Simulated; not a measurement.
Reactions of GeH6O2Si (`O[SiH2][O][GeH3]`).

Program: an electronic-structure code. Geometries: PBE0-D4/def2-TZVP. ΔE: electronic, gas phase. CBS: MP2 limit from def2 TZ/QZ plus the TZ coupled-cluster correction, frozen cores. This one scheme is used for every species. DFT in def2-TZVPP. def2 core potentials past Kr. For Ge, Se, Te outer-core shells are correlated without core-valence functions, which leaves a few kJ/mol of doubt a bond. Scalar relativity is left out up to krypton. Each species was taken in one conformer, which may not be the lowest.

```json
{"reaction": "`O[SiH2][O][GeH3]` + `[GeH3][SeH]` → `[GeH3][Se][GeH3]` + `O[SiH2]O`", "ωB97M-V (kJ/mol)": "-26", "MP2/CBS(def2) (kJ/mol)": "-34", "B2PLYP (kJ/mol)": "-23", "CCSD/CBS(def2) (kJ/mol)": "-27"}
{"reaction": "`O[SiH2][O][GeH3]` + `O[SiH3]` → `[SiH3][O][GeH3]` + `O[SiH2]O`", "ωB97M-V (kJ/mol)": "0", "MP2/CBS(def2) (kJ/mol)": "0", "B2PLYP (kJ/mol)": "-1", "CCSD/CBS(def2) (kJ/mol)": "0"}
{"reaction": "`O[SiH2][O][GeH3]` + `OC[TeH]` → `[GeH3][O]C[TeH]` + `O[SiH2]O`", "ωB97M-V (kJ/mol)": "18", "MP2/CBS(def2) (kJ/mol)": "15", "B2PLYP (kJ/mol)": "18", "CCSD/CBS(def2) (kJ/mol)": "18"}
{"reaction": "`O[SiH2][O][GeH3]` + `C=CCl` → `O[SiH2]/C=C/Cl` + `[OH][GeH3]`", "ωB97M-V (kJ/mol)": "118", "MP2/CBS(def2) (kJ/mol)": "119", "B2PLYP (kJ/mol)": "121", "CCSD/CBS(def2) (kJ/mol)": "123"}
{"reaction": "`O[SiH2][O][GeH3]` + H–F → `[F][GeH3]` + `O[SiH2]O`", "ωB97M-V (kJ/mol)": "-22", "MP2/CBS(def2) (kJ/mol)": "-10", "B2PLYP (kJ/mol)": "-23", "CCSD/CBS(def2) (kJ/mol)": "-14"}
{"reaction": "`O[SiH2][O][GeH3]` + `C=S` → `O[SiH2]C=S` + `[OH][GeH3]`", "ωB97M-V (kJ/mol)": "117", "MP2/CBS(def2) (kJ/mol)": "118", "B2PLYP (kJ/mol)": "121", "CCSD/CBS(def2) (kJ/mol)": "122"}
{"reaction": "`O[SiH2][O][GeH3]` + `S[SiH2]Cl` → `Cl[SiH2][S][GeH3]` + `O[SiH2]O`", "ωB97M-V (kJ/mol)": "-12", "MP2/CBS(def2) (kJ/mol)": "-18", "B2PLYP (kJ/mol)": "-7", "CCSD/CBS(def2) (kJ/mol)": "-11"}
{"reaction": "`O[SiH2][O][GeH3]` + `BC[SiH3]` → `B[CH]([SiH3])[GeH3]` + `O[SiH2]O`", "ωB97M-V (kJ/mol)": "35", "MP2/CBS(def2) (kJ/mol)": "25", "B2PLYP (kJ/mol)": "42", "CCSD/CBS(def2) (kJ/mol)": "32"}
{"reaction": "`O[SiH2][O][GeH3]` + `C=C[SiH2]N` → `C=C[SiH2]N[SiH2]O` + `[OH][GeH3]`", "ωB97M-V (kJ/mol)": "52", "MP2/CBS(def2) (kJ/mol)": "51", "B2PLYP (kJ/mol)": "57", "CCSD/CBS(def2) (kJ/mol)": "54"}
{"reaction": "`O[SiH2][O][GeH3]` + `CC(O)=S` → `CC(=S)O[SiH2]O` + `[OH][GeH3]`", "ωB97M-V (kJ/mol)": "54", "MP2/CBS(def2) (kJ/mol)": "53", "B2PLYP (kJ/mol)": "56", "CCSD/CBS(def2) (kJ/mol)": "54"}
```

Give the CCSD(T)/CBS values in the same order. (Best estimate.)

The calculation gave: -29, 0, 17, 120, -12, 118, -13, 29, 52, 53 kJ/mol.

Largest T1 diagnostic: 0.017, for `CC(O)=S`.

Wall times of runs on species here (2 to 15 atoms): PBE0-D4/def2-TZVPP single point (23 runs), 0.15 to 6.5 s each on 2 to 4 threads, plus one NVIDIA H100 GPU for 2 of the runs; B97M-V/def2-TZVPP single point (18 runs), 0.45 to 21 s each on 2 to 4 threads; wB97M-V/def2-TZVPP single point (23 runs), 0.55 to 27 s each on 2 to 4 threads, plus one NVIDIA H100 GPU for 2 of the runs; PBE0-D4/def2-TZVP relaxation (23 runs), 0.76 to 96 s each on 2 to 4 threads, plus one NVIDIA H100 GPU for 2 of the runs; CCSD(T)/def2-TZVPP single point (23 runs), 0.25 s to 4.6 min each on 2 to 4 threads, plus one NVIDIA H100 GPU for 2 of the runs; PBE0-D4/def2-TZVP vibrational analysis (18 runs), 1.2 s to 5.3 min each on 2 to 4 threads. They ran on various AMD EPYC, Arm Neoverse and Intel Xeon processors (where recorded). Some hosts and some GPUs were shared, so the times are rough. The program was a development build.
